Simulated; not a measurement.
ClK, singlet, at a GFN2-xTB geometry (such geometries of metal compounds can be far from the true shape).

The input:
Input:
```yaml
crystal:
  periodic: [false, false, false]
  atoms:
    - {symbol: K, position_ang: [-0.00000000, -0.00000000, -1.21784993]}
    - {symbol: Cl, position_ang: [0.00000000, 0.00000000, 1.36112639]}
basis:
  gaussian:
    orbitals: 6-31G*
hamiltonian:
  xc: {name: B97M-V}
```

**Question.** What does this run give for the total energy, number of basis functions?

**Answer.** 
```json
{
 "total_energy": "-1059.8832 Eh",
 "number_of_basis_functions": "54"
}
```
